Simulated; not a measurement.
Results of a calculation; reference values are marked as such.
Species: N I. Configuration: 1s1 2s2 2p3 3p1 (not the ground configuration).

Level of theory: Dirac Kohn-Sham, BP86, spin-unpolarised, spherical densities, point nucleus; open shells fill j = l - 1/2 first (a radial shooting solver on a logarithmic mesh with Libxc functionals).

Energy parts (hartree):
part                     energy
total                 -39.16252
kinetic                39.04130
electron-nucleus      -92.63632
Hartree                19.30054
exchange-correlation   -4.86803

Orbitals (lengths in bohr, moments of r in powers of bohr):
orbital  occ.  eigenvalue (hartree)   <1/r>     <r>    <r^2>  small-component weight
1s1/2       1             -16.61479   6.887  0.2199  0.06506                6.30e-04
2s1/2       2              -1.16425   1.270   1.150    1.587                8.46e-05
2p1/2       2              -0.74278   1.203   1.110    1.571                7.82e-05
2p3/2       1              -0.74134   1.201   1.111    1.574                7.81e-05
3s1/2       0              -0.10337  0.2606   5.045    29.46                6.63e-06
3p1/2       1              -0.05490  0.1991   6.396    47.33                4.18e-06
3p3/2       0              -0.05486  0.1990   6.399    47.37                4.18e-06

The highest occupied level is 3p1/2 at -1.494 eV. The configuration is held as typed, so some empty levels lie below it. Summed over all electrons, <r^2> = 55.28 bohr^2, which gives a Langevin (diamagnetic) susceptibility term of -43.8 x 10^-6 cm^3/mol.

Run time: the calculation behind this took 0.05 s of wall time on one thread (processor not recorded).
